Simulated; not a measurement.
Reaction (formal exchange of groups at a B–O bond): `BOBF` + `CC(C)(C)O` → `BC(C)(C)O` + `COBF`

Program: an electronic-structure code. Geometries: PBE0-D4/def2-TZVP. ΔE: electronic, gas phase. CCSD(T)/CBS is the MP2 limit (def2-TZVPP, def2-QZVPP) plus CCSD(T) − MP2 in def2-TZVPP, frozen cores. DFT in def2-TZVPP. Each species was taken in one conformer, which may not be the lowest. Close contacts that the SMILES don't draw, and that count in the energies: O···B 1.66 Å in `BC(C)(C)O`.

```tsv
level	ΔE (kJ/mol)
BLYP-D4	158.3
r2SCAN-D4	160.0
r2SCAN0-D4	168.7
PBE	144.1
r2SCAN0	168.4
LC-ωPBE	158.8
CCSD(T)/def2-SVP	178.1
MP2/def2-QZVPP	177.5
```

Task: What does CCSD(T)/CBS give? (An estimate is asked.)

Result: The calculation gave: +175.6 kJ/mol. The listed levels differ from it by -17.3, -15.6, -6.9, -31.5, -7.2, -16.8, 2.5, 1.9 kJ/mol.

Largest T1 diagnostic among the species: 0.013.

Leaving LDA and LC-ωPBE aside and taking each functional with its dispersion term where it has one, the values, not all of them listed here, spread over 37.6 kJ/mol, from PBE-D4 to BHLYP-D4. LDA lies −5.2 kJ/mol from PBE without D4. From PBE to PBE0 (25 % exact exchange), in def2-TZVPP and without D4, ΔE moves by +13.6 kJ/mol. In def2-TZVPP, CCSD(T) changes the Hartree–Fock value by −33.8 kJ/mol (the triples alone add −5.6 kJ/mol) and MP2 changes it by −30.8 kJ/mol.

CCSD(T)/CBS has its own doubt, a few kJ/mol and more with outer-core shells, so smaller differences from it don't rank the levels.

Wall times of runs on species here (7 to 15 atoms): BLYP-D4/def2-TZVPP single point (4 runs), 0.95 to 3.5 s each; BHLYP-D4/def2-TZVPP single point (4 runs), 1.2 to 5.5 s each; r2SCAN-D4/def2-TZVPP single point (4 runs), 1.8 to 7.5 s each; PBE0-D4/def2-TZVP vibrational analysis (3 runs), 52 s to 1.7 min each. They ran on 2 to 4 threads of AMD EPYC 9R45 or Arm Neoverse V1 (where recorded). Some hosts were shared, and the program was a development build.
